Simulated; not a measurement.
Reaction (formal exchange of groups at a C–N bond): `C=C(N)CI` + BH₃ → `BC(=C)CI` + NH₃

Program: an electronic-structure code. Geometries: PBE0-D4/def2-TZVP. ΔE: electronic, gas phase. CCSD(T)/CBS is the MP2 limit (def2-TZVPP, def2-QZVPP) plus CCSD(T) − MP2 in def2-TZVPP, frozen cores. This one scheme is used for every species. Functionals use def2-TZVPP. def2 core potentials past Kr. For I outer-core shells are correlated without core-valence functions, which leaves a few kJ/mol of doubt a bond. Each species was taken in one conformer, which may not be the lowest.

`C=C(N)CI`:

Z-matrix (Å, degrees):
```
C
I 1 2.170
C 1 1.482 2 112.1
H 1 1.084 2 105.2 3 122.2
H 1 1.088 2 103.6 3 -121.4
N 3 1.384 1 114.8 2 -66.0
C 3 1.338 1 120.3 2 119.0
H 6 1.010 3 114.3 1 37.0
H 6 1.008 3 114.8 1 168.0
H 7 1.080 3 120.6 1 -1.1
H 7 1.084 3 121.6 1 177.3
```

BH₃:

Cartesian coordinates in Å:
```
B 0.000 0.000 0.000
H -0.303 0.685 0.929
H 1.071 0.127 -0.511
H -0.768 -0.813 -0.418
```

`BC(=C)CI`:

Cartesian coordinates in Å:
```
B 1.323 0.728 0.451
C -0.072 0.163 0.112
C -1.119 0.519 0.872
C -0.271 -0.726 -1.065
I 0.597 -2.666 -0.682
H 1.457 1.396 1.433
H 2.259 0.533 -0.269
H -0.982 1.166 1.731
H -2.133 0.186 0.665
H -1.316 -0.921 -1.300
H 0.257 -0.379 -1.950
```

NH₃:

Cartesian coordinates in Å:
```
N 0.223 0.172 -0.008
H 0.267 -0.535 -0.732
H 0.154 -0.314 0.878
H -0.644 0.677 -0.138
```

Q: Is it downhill or uphill in electronic energy at CCSD(T)/CBS, and by how much? (An estimate is asked.)

A: Computed: Downhill: ΔE = -66.5 kJ/mol.

Q: What do these levels give: ωB97X-V, ωB97M-V, B2PLYP, r2SCAN, PBE0, CCSD/def2-TZVPP? (Best estimate.)

A: Computed: ωB97X-V -56.1, ωB97M-V -60.3, B2PLYP -61.0, r2SCAN -57.1, PBE0 -58.1, CCSD/def2-TZVPP -63.9 kJ/mol.

Largest T1 diagnostic among the species: 0.010.

In def2-TZVPP, CCSD(T) changes the Hartree–Fock value by −8.0 kJ/mol (the triples alone add −0.9 kJ/mol) and MP2 changes it by −7.9 kJ/mol.

Wall times of runs on species here (4 to 11 atoms): B97M-V/def2-TZVPP single point (2 runs), 1.1 to 1.2 s each on 2 threads; wB97M-V/def2-TZVPP single point (4 runs), 1.5 to 11 s each on 2 to 4 threads; CCSD(T)/def2-QZVPP single point (2 runs), 4.6 to 10 s each on 2 threads; CCSD(T)/def2-TZVPP single point (4 runs), 0.85 s to 3.9 min each on 2 to 4 threads. They ran on various AMD EPYC, Arm Neoverse and Intel Xeon processors (where recorded). Some hosts were shared, and the program was a development build.
